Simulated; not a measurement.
Input: A basis named .json is the Basis Set Exchange file of that set.

Input:
```yaml
crystal:
  periodic: [false, false, false]
  atoms:
    - {symbol: Hf, position_ang: [0.00000000, -0.00000000, 0.00000000]}
    - {symbol: F, position_ang: [1.89646118, -0.21731765, -0.11965424]}
    - {symbol: F, position_ang: [-0.91429806, -0.45298493, 1.61770603]}
    - {symbol: F, position_ang: [-0.98216312, 0.67030258, -1.49805179]}
basis:
  gaussian:
    orbitals: def2-QZVPP.json
hamiltonian:
  xc: hf
magnetization: {spin_polarized: true, initial_magnetization: 1}
```

Q: What final total energy does it print?

A: -346.19088 Eh (HF/def2-QZVPP). The basis has 252 functions.
